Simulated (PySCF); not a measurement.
H5AlFN, singlet, at a GFN2-xTB geometry (such geometries of metal compounds can be far from the true shape).

Input for PySCF:
```python
from pyscf import gto, scf, dft, tdscf

mol = gto.Mole()
mol.atom = '''
    Al   -0.412998   -0.168219    0.558134
    H     0.301967   -0.972205    1.666096
    H    -1.879210   -0.492005    0.196836
    F     0.079641    1.402559    0.340171
    N     0.568849   -0.870646   -1.129035
    H     0.215895   -0.358503   -1.935538
    H     0.472407   -1.864707   -1.310752
    H     1.559207   -0.654242   -1.030672
'''
mol.basis = '6-31g'
mol.charge = 0
mol.spin = 0
mol.verbose = 4
mol.build()

mf = dft.RKS(mol)
mf.xc = 'pbe0'
mf.kernel()
td = mf.TDDFT()
td.nstates = 5
td.kernel()
td.analyze()
```

**Question.** What does this run give for the excitation energies found, dipole moment, HOMO-LUMO gap, HOMO energy, total energy?

**Answer.** 
The excitation energies found is 6.59, 7.58, 8.13, 8.75, 8.85 eV and the dipole moment is 5.93 D. The HOMO-LUMO gap comes out as 7.83 eV and the HOMO energy comes out as -7.50 eV. The total energy is -399.766458 Ha.

**Question.** Roughly what does it cost on one core?

**Answer.** roughly 30 core-seconds.
